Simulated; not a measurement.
The numbers below are computed, except where a source is named.
How relativity changes the ionisation of the radium ion Ra+ ([Rn] 7s1) to Ra2+ ([Rn]). Spin-unpolarised spherical Kohn-Sham, PBE, point nucleus unless stated (finite: rms radius 5.7211 fm), a radial shooting solver on a logarithmic mesh with Libxc functionals. A level marked "c x" has the speed of light scaled by that factor.

level,E(Ra+) (hartree),E(Ra2+) (hartree),IE (eV),HOMO,<r> HOMO (bohr)
non-rel.,-23097.9930,-23097.6567,9.151,7s,4.737
scalar-rel.,-24974.1110,-24973.7381,10.147,7s,4.298
"scalar-rel., finite nucleus",-24962.7489,-24962.3763,10.140,7s,4.301
Dirac,-25050.0739,-25049.7016,10.130,7s1/2,4.307
"Dirac, finite nucleus",-25038.5221,-25038.1501,10.123,7s1/2,4.309
"Dirac, c x 1.5",-23853.6764,-23853.3270,9.509,7s1/2,4.567
"Dirac, c x 5",-23160.5869,-23160.2495,9.179,7s1/2,4.723

NIST Atomic Spectra Database: 10.147 eV (measured). The relativistic part of the total energy of Ra+ is -1941 hartree (Dirac, finite nucleus), 8.4 % of the non-relativistic value. Spin polarisation and multiplet splitting of open shells are left out at every level.

Beside tabulated values, note that relativity, absent from the non-relativistic runs, is large for the heavy elements, and spin-unpolarised runs miss the spin-polarisation part of the exchange energy of open shells, and scalar-relativistic runs lack spin-orbit coupling.

Run times: 14 timed runs behind this took 0.18 to 0.27 s of wall time each (median 0.24 s), on one thread of Arm Neoverse N1. The hosts were shared with other jobs.
